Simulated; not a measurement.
Cost and result up the ladder for SnEt(SiH3)3 (C₂H₁₄Si₃Sn) (20 atoms). The state is a singlet with charge 0. Geometry: PBE-D4/def2-SVP.

```csv
atom,x (Å),y (Å),z (Å)
Sn1,0.080,-0.444,0.112
C2,-1.431,1.112,0.490
C3,-1.106,2.435,-0.201
H4,-1.495,1.228,1.592
H5,-2.402,0.697,0.151
H6,-1.882,3.204,0.003
H7,-0.136,2.854,0.139
H8,-1.042,2.323,-1.304
Si9,-0.516,-2.639,1.347
H10,-1.851,-3.165,0.886
H11,-0.590,-2.411,2.835
H12,0.526,-3.694,1.081
Si13,2.380,0.427,0.925
H14,2.342,0.737,2.400
H15,2.762,1.689,0.194
H16,3.457,-0.598,0.684
Si17,0.207,-0.874,-2.438
H18,-1.114,-1.376,-2.961
H19,1.263,-1.901,-2.757
H20,0.549,0.395,-3.177
```

The program on 4 threads of Intel Xeon on a shared host. Times are rough, and most runs start from the orbitals of an earlier one. r2SCAN0-D4/def2-TZVP serves as the yardstick here, not as an exact answer. Differences are given only for rows in sets of like size (and for xTB, whose basis is part of the method), since another set adds its own error. Binding counts from free atoms at the same level (Sn triplet, C triplet, H doublet, Si triplet; other spins of the atoms weren't run), without zero-point energy or a counterpoise term.

In the def2 sets Sn takes a core potential, while STO-3G treats all electrons; there is no spin–orbit coupling. Correlated methods freeze 21 core orbitals; core or outer-core shells of Sn are correlated, in sets that lack core-valence functions. The rows differ in basis, and correlated rows in double-zeta sets carry the largest basis error.

Correlated methods converge slowly with the basis, most of all in double-zeta sets.

| level | functions | wall time | binding energy per atom (eV) | difference from r2SCAN0-D4/def2-TZVP (eV) |
| --- | --- | --- | --- | --- |
| HF/STO-3G | 78 | 1.6 s | 3.56 | – |
| PBE-D4/def2-SVP | 178 | 4 s | 3.26 | – |
| PBE-D4/def2-TZVP | 307 | 7 s | 3.25 | 0.01 |
| PBE0-D4/def2-SVP | 178 | 7 s | 3.25 | – |
| revPBE-D4/def2-TZVP | 307 | 7.6 s | 3.20 | -0.04 |
| r2SCAN-D4/def2-TZVP | 307 | 14 s | 3.26 | 0.02 |
| PBE-D4/def2-TZVPD | 385 | 14 s | 3.25 | 0.01 |
| PBE0-D4/def2-TZVP | 307 | 14 s | 3.24 | 0.00 |
| MP2/def2-TZVP | 307 | 17 s | 3.11 | -0.13 |
| r2SCAN0-D4/def2-TZVP | 307 | 18 s | 3.24 | 0.00 |
| HF/def2-TZVP (with forces) | 307 | 19 s | 2.47 | -0.77 |
| HF/def2-TZVPD | 385 | 23 s | 2.47 | -0.77 |
| PBE0-D4/def2-TZVPD | 385 | 26 s | 3.24 | 0.00 |
| CCSD(T)/def2-SVP | 178 | 96 s | 3.09 | – |
